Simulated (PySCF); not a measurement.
Delta-SCF ions had no search for a lower state. Excitations are Tamm–Dancoff values on a coarser integration grid. The basis has no diffuse functions, so Rydberg states are missing or too high.

# C16H8O2S2 with the pieces (SMILES) O=C1C(=C2Sc3ccccc3C2=O)Sc2ccccc21 (charge 0, multiplicity 1)

Level of theory: ωB97X-D3(BJ)/def2-SVP // PBE0-D3(BJ)/def2-SVP (PySCF).

The HOMO is -8.17 eV and the dipole moment is 0.00 D. The LUMO is -1.26 eV and the HOMO–LUMO gap is 6.91 eV. The S1 excitation (TDA) is 3.19 eV. The S1 oscillator strength is 0.406 and the brightest of the four lowest singlets (TDA) is 3.19 eV. The T1 excitation (TDA) is 1.90 eV and the S1–T1 gap (TDA) comes out as 1.29 eV. The vertical ionisation energy (Delta-SCF) is 7.85 eV and the vertical electron affinity (Delta-SCF) is 1.64 eV. The total energy is -1560.9043 Ha and the cost is very roughly 50 core-minutes.

Bond lengths (Å): O1–C2 1.215, C2–C3 1.493, C2–C20 1.468, C3–C4 1.356, C3–S14 1.746, C4–S5 1.746, C4–C12 1.493, S5–C6 1.771, C6–C7 1.393, C6–C11 1.401, C7–C8 1.395, C7–H21 1.092, C8–C9 1.400, C8–H22 1.093, C9–C10 1.391, C9–H23 1.092, C10–C11 1.395, C10–H24 1.093, C11–C12 1.468, C12–O13 1.215, S14–C15 1.771, C15–C16 1.393, C15–C20 1.401, C16–C17 1.395, C16–H25 1.092, C17–C18 1.400, C17–H26 1.093, C18–C19 1.391, C18–H27 1.092, C19–C20 1.395, C19–H28 1.093. Angles (°): O1–C2–C3 122.8, O1–C2–C20 127.9, C3–C2–C20 109.4, C2–C3–C4 121.9, C2–C3–S14 113.0, C4–C3–S14 125.0, C3–C4–S5 125.0, C3–C4–C12 121.9, S5–C4–C12 113.0, C4–S5–C6 90.7, S5–C6–C7 125.2, S5–C6–C11 114.4, C7–C6–C11 120.5, C6–C7–C8 118.3, C6–C7–H21 121.0, C8–C7–H21 120.7, C7–C8–C9 121.5, C7–C8–H22 119.0, C9–C8–H22 119.5, C8–C9–C10 119.9, C8–C9–H23 119.8, C10–C9–H23 120.2, C9–C10–C11 118.9, C9–C10–H24 122.0, C11–C10–H24 119.1, C6–C11–C10 120.9, C6–C11–C12 112.5, C10–C11–C12 126.6, C4–C12–C11 109.4, C4–C12–O13 122.8, C11–C12–O13 127.9, C3–S14–C15 90.7, S14–C15–C16 125.2, S14–C15–C20 114.4, C16–C15–C20 120.5, C15–C16–C17 118.3, C15–C16–H25 121.0, C17–C16–H25 120.7, C16–C17–C18 121.5, C16–C17–H26 119.0, C18–C17–H26 119.5, C17–C18–C19 119.9, C17–C18–H27 119.8, C19–C18–H27 120.2, C18–C19–C20 118.9, C18–C19–H28 122.0, C20–C19–H28 119.1, C2–C20–C15 112.5, C2–C20–C19 126.6, C15–C20–C19 120.9.
